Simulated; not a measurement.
`O[Si](F)(Cl)[TeH]` + `CCCCS` → `O[Si](F)(Cl)CS` + `CCC[TeH]`  (formal exchange of groups at the Si–Te bond)

Calculated with an electronic-structure code (gas phase, PBE0-D4/def2-TZVP geometries, no zero-point term in ΔE). CCSD(T)/CBS adds triple-zeta CCSD(T) − MP2 to the extrapolated MP2 energy (def2 sets, frozen cores). Functionals use def2-TZVPP. def2 core potentials past Kr. For Te outer-core shells are correlated without core-valence functions, which leaves a few kJ/mol of doubt a bond. One conformer a species, not always the lowest.

Is it downhill or uphill in electronic energy at CCSD(T)/CBS, and by how much? (Estimate.)

The program gave: Uphill: ΔE = +41.1 kJ/mol.

What do these levels give: r2SCAN, PBE0, CCSD/def2-TZVPP, MP2/def2-QZVPP, HF/CBS(def2), CCSD/CBS(def2)? (Estimate.)

The program gave: r2SCAN 45.7, PBE0 48.8, CCSD/def2-TZVPP 38.6, MP2/def2-QZVPP 41.7, HF/CBS(def2) 46.9, CCSD/CBS(def2) 42.1 kJ/mol.

Largest T1 diagnostic among the species: 0.011.

In def2-TZVPP, CCSD(T) changes the Hartree–Fock value by −8.7 kJ/mol (the triples alone add −1.0 kJ/mol) and MP2 changes it by −6.8 kJ/mol.

Wall times of runs on species here (7 to 15 atoms): PBE0-D4/def2-TZVPP single point (4 runs), 3 to 5.5 s each; PBE0-D4/def2-TZVP vibrational analysis (2 runs), 3.1 to 4.7 min each. They ran on 4 threads of various Arm Neoverse and Intel Xeon processors. The hosts were shared with other jobs. The program was a development build.
